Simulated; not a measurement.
Molecule: C$_{5}$H$_{7}$Si, charge 0, multiplicity 2. It need not be the lowest isomer of its formula. 
Structure (B3LYP-D3(BJ)/def2-TZVP minimum search):
```xyz
13

Si     2.1060    -0.2229     0.3262
C      0.2999    -0.0452     0.0314
C     -0.6184    -1.0486     0.0241
C     -1.9940    -0.4898    -0.1775
C     -1.7450     0.9859    -0.2768
C     -0.4313     1.2252    -0.1501
H      2.9011     0.7830    -0.4221
H      2.5731    -1.6042     0.0505
H     -0.4118    -2.1029     0.1391
H     -2.6648    -0.7429     0.6534
H     -2.4708    -0.8925    -1.0798
H     -2.5217     1.7199    -0.4321
H      0.0434     2.1959    -0.1831
```
Charge 0, spin multiplicity 2.

Basis-set convergence of Hartree-Fock and CCSD correlation energies (hartree) with the program. Valence correlation only, unless marked. UHF or UKS for open shells. Spin-orbit coupling is left out. No relativistic terms.

The UHF reference is spin-contaminated (<S^2> 0.42 over the pure value in the largest basis). 

```json
[
 {"basis": "cc-pV(D+d)Z", "functions": "128", "E(HF)": "-482.29911", "E(corr, CCSD)": "-0.79297"},
 {"basis": "cc-pV(T+d)Z", "functions": "287", "E(HF)": "-482.35890", "E(corr, CCSD)": "-0.93974"},
 {"basis": "cc-pV(Q+d)Z", "functions": "549", "E(HF)": "-482.37409", "E(corr, CCSD)": "-0.98604"}
]
```

Extrapolating the two largest sets (X = 3 and 4) as X^-3: E(corr) = (64·(-0.98604) - 27·(-0.93974))/37 = -1.0198 Eh, an estimate of the basis-set limit. The largest set recovers 96.7 % of it, the smallest 77.8 %.
